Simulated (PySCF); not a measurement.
The aim was a calculation of C3H7ClF2Si (SMILES CCC[Si](F)(F)Cl), singlet, geometry from GFN2-xTB with PySCF with CASSCF(2,3)/STO-3G.

The PySCF input:
```python
from pyscf import gto, scf, mcscf
import numpy

mol = gto.Mole()
mol.atom = '''
    C     3.51099918   -0.19356217   -0.00126939
    C     2.03828831   -0.58032828   -0.04814405
    C     1.13817774    0.65981637   -0.12030577
    Si   -0.70395526    0.26701782   -0.21182516
    F    -1.55397813    1.60876330   -0.42336793
    F    -1.04337904   -0.50629168   -1.57297618
    Cl   -1.46744723   -0.75575414    1.30895325
    H     3.71717964    0.42093620    0.87241702
    H     4.13626451   -1.08148003    0.04863713
    H     3.78658743    0.37043282   -0.88965939
    H     1.78837299   -1.16284050    0.84062490
    H     1.85690318   -1.21176488   -0.91966241
    H     1.34692587    1.29213315    0.74568394
    H     1.42116622    1.24435432   -0.99928177
'''
mol.basis = 'sto-3g'
mol.verbose = 4
mol.build()

mf = scf.RHF(mol)
mf.kernel()
mc = mcscf.CASSCF(mf, 3, 2)
mc.fix_spin_(ss=0.0)
mc.max_cycle_macro = 1
mc.kernel()
occ = numpy.linalg.eigvalsh(mc.fcisolver.make_rdm1(mc.ci, mc.ncas, mc.nelecas))[::-1]
ss = mc.fcisolver.spin_square(mc.ci, mc.ncas, mc.nelecas)[0]
print('natural occupations', occ.round(4), ' <S^2>', round(ss, 4))
```

What the program printed (banner, timings and long lists left out):

```
******** <class 'pyscf.mcscf.mc1step.CASSCF'> ********
CAS (1e+1e, 3o), ncore = 36, nvir = 11
max_cycle_macro = 1
max_cycle_micro = 4
conv_tol = 1e-07
conv_tol_grad = None
orbital rotation max_stepsize = 0.02
orbital rotation threshold for CI restart = 0.01
augmented hessian ah_max_cycle = 30
augmented hessian ah_conv_tol = 1e-12
augmented hessian ah_linear dependence = 1e-14
augmented hessian ah_level shift = 1e-08
augmented hessian ah_start_tol = 2.5
augmented hessian ah_start_cycle = 3
augmented hessian ah_grad_trust_region = 3
kf_trust_region = 3
kf_interval = 4
ci_response_space = 4
ci_grad_trust_region = 3
with_dep4 0
natorb = False
canonicalization = True
sorting_mo_energy = False
ao2mo_level = 2
internal_rotation = False
******** <class 'pyscf.fci.addons.SpinPenaltyFCISolver'> ********
max. cycles = 50
conv_tol = 1e-08
davidson only = True
linear dependence = 1e-12
level shift = 0.001
max iter space = 12
nroots = 1
pspace_size = 400
spin = None
CASCI E = -1052.69092491868  S^2 = 0.0000000
Set conv_tol_grad to 0.000316228
macro iter   1 ( 21 JK    4 micro), CASSCF E = -1052.69592119477  dE = -4.99627608e-03  S^2 = 0.0000000
               |grad[o]|=0.00376  |grad[c]|=0.0289  |ddm|=0.0305  |maxRot[o]|=0.262
1-step CASSCF not converged,   1 macro ( 21 JK   4 micro) steps
CASSCF canonicalization
Density matrix diagonal elements [1.98939135e+00 1.00451204e-02 5.63527206e-04]
CASSCF energy = -1052.69592119477
CASCI E = -1052.69592119477  E(CI) = -1.42893798139880  S^2 = 0.0000000
natural occupations [1.9895e+00 1.0000e-02 5.0000e-04]  <S^2> 0.0
```

Task: What went wrong, and how is it mended?

Result: max_cycle_macro is too small. The run doesn't converge: `1-step CASSCF not converged,   1 macro ( 21 JK   4 micro) steps`. Mend: leave the default.
```diff
 mc.fix_spin_(ss=0.0)
-mc.max_cycle_macro = 1
 mc.kernel()
```
The mended run converges to -1052.70351 Eh.
